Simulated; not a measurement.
Results of a calculation; reference values are marked as such.
Charge is removed step by step from the 6p3/2 level of neutral seaborgium, starting from [Hg] 5f14 6p(1/2: 2, 3/2: 4) 6d4 7s2. Level of theory: Dirac Kohn-Sham, LDA (Slater exchange, Perdew-Wang correlation), spin-unpolarised, spherical densities, finite nucleus; open shells fill j = l - 1/2 first; Fermi nuclear charge, rms radius 5.97 fm (estimated from 0.836 A^(1/3) + 0.57 fm) (a radial shooting solver on a logarithmic mesh with Libxc functionals).

[
 {"removed (e)": "0", "E - E(0) (eV)": "0.000", "eigenvalue (eV)": "-34.343", "E minus straight line (eV)": "0.000"},
 {"removed (e)": "0.1", "E - E(0) (eV)": "3.484", "eigenvalue (eV)": "-35.336", "E minus straight line (eV)": "-0.478"},
 {"removed (e)": "0.2", "E - E(0) (eV)": "7.068", "eigenvalue (eV)": "-36.354", "E minus straight line (eV)": "-0.855"},
 {"removed (e)": "0.3", "E - E(0) (eV)": "10.755", "eigenvalue (eV)": "-37.394", "E minus straight line (eV)": "-1.129"},
 {"removed (e)": "0.4", "E - E(0) (eV)": "14.548", "eigenvalue (eV)": "-38.456", "E minus straight line (eV)": "-1.298"},
 {"removed (e)": "0.5", "E - E(0) (eV)": "18.447", "eigenvalue (eV)": "-39.537", "E minus straight line (eV)": "-1.360"},
 {"removed (e)": "0.6", "E - E(0) (eV)": "22.456", "eigenvalue (eV)": "-40.636", "E minus straight line (eV)": "-1.313"},
 {"removed (e)": "0.7", "E - E(0) (eV)": "26.575", "eigenvalue (eV)": "-41.753", "E minus straight line (eV)": "-1.155"},
 {"removed (e)": "0.8", "E - E(0) (eV)": "30.807", "eigenvalue (eV)": "-42.887", "E minus straight line (eV)": "-0.885"},
 {"removed (e)": "0.9", "E - E(0) (eV)": "35.153", "eigenvalue (eV)": "-44.036", "E minus straight line (eV)": "-0.500"},
 {"removed (e)": "1", "E - E(0) (eV)": "39.615", "eigenvalue (eV)": "-45.199", "E minus straight line (eV)": "0.000"}
]

Removing the whole electron costs 39.615 eV by Delta-SCF, against 34.343 eV from minus the eigenvalue at the starting occupation. Slater's transition state (half an electron removed) gives 39.537 eV. Integrating minus the eigenvalue over the occupation (Janak's theorem) gives 39.615 eV. The mean slope of the eigenvalue, de/dn, is 10.9 eV per electron.

Run times: 11 timed runs behind this took 0.19 to 0.21 s of wall time each (median 0.2 s), on one thread (processor not recorded).
